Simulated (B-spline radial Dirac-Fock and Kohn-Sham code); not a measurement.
Electron momentum distribution of Pu⁹⁰⁺: Compton profiles

System: plutonium as Pu⁹⁰⁺ in the configuration [He] 2s2.

Calculated with a radial B-spline solver, using the impulse approximation on Dirac-Fock orbitals of the configuration average with a finite nucleus. pz is in atomic units of momentum; subshell profiles are per electron, for a selection of subshells; open shells are spread over both j values by their weights.

```csv
pz,J total,J 1s1/2,J 2s1/2
7.4,0.05693,0.00704,0.0214
10,0.05218,0.00696,0.0191
14,0.04379,0.00680,0.0151
20,0.03153,0.00647,0.00930
28,0.01982,0.00591,0.00400
39,0.01236,0.00502,0.00116
54,0.008884,0.00380,0.000640
```

Problem. What is the peak value J(0), and which subshell contributes most to it?

Solution. J(0) = 0.06352. The 2s1/2 subshell gives the largest part, 78 %.

Mean momentum ⟨p⟩ by subshell (a.u.): 1s1/2 117, 2s1/2 43.2.
